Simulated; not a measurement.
## Ligand exchange: CH8O3Si2 + Ge2H6O2 → CH8O4Si2 + GeH2(GeH3)(OH)

Species: CH8O3Si2 `O[SiH2]C[SiH](O)O`, singlet; Ge2H6O2 `[OH][GeH2][GeH2][OH]`, singlet; CH8O4Si2 `O[SiH2]C[Si](O)(O)O`, singlet; GeH2(GeH3)(OH), singlet. The partners trade H for OH: Si–H and Ge–OH bonds give way to Si–OH and Ge–H.

Shapes, held fixed at every level: PBE0-D4/def2-TZVP. Flexible molecules stand in one conformer, not always the lowest. Programs: an electronic-structure code. Electronic energies: no zero-point or thermal term.

```csv
level,kind,ΔE (kJ/mol),less CCSD(T)/def2-TZVPP
HF/def2-TZVPP,Hartree–Fock,-110.0,-0.5
PBE-D4/def2-TZVPP,GGA,-103.2,+6.3
r2SCAN-D4/def2-TZVPP,meta-GGA,-111.5,-2.0
PBE0-D4/def2-TZVPP,global hybrid,-109.6,-0.1
wB97M-V/def2-TZVPP,range-separated hybrid,-111.8,-2.3
B2PLYP/def2-TZVPP,double hybrid,-106.1,+3.4
MP2/def2-TZVPP,perturbation theory,-108.5,+1.0
CCSD(T)/def2-TZVPP,coupled cluster or CI,-109.5,0.0
```

The highest level, CCSD(T)/def2-TZVPP, gives ΔE = -109.5 kJ/mol; the levels span -111.8 to -103.2. The column of differences is taken from that level and isn't an error. No measured value is set beside it here. Relativity is left out for Ge. Outer-core shells of Ge are correlated, in sets that cover them unevenly.

Time and hardware: 26 timed runs behind this (inputs of 9 to 15 atoms) took 2.1 s to 3.1 min of wall time each (median 4.6 s), on 2 to 4 threads of AMD EPYC 7B13 or AMD EPYC 7R13 (where recorded), plus one NVIDIA H100 GPU for 12 of the runs. Some hosts and some GPUs were shared, so the times are rough. The program was a development build.
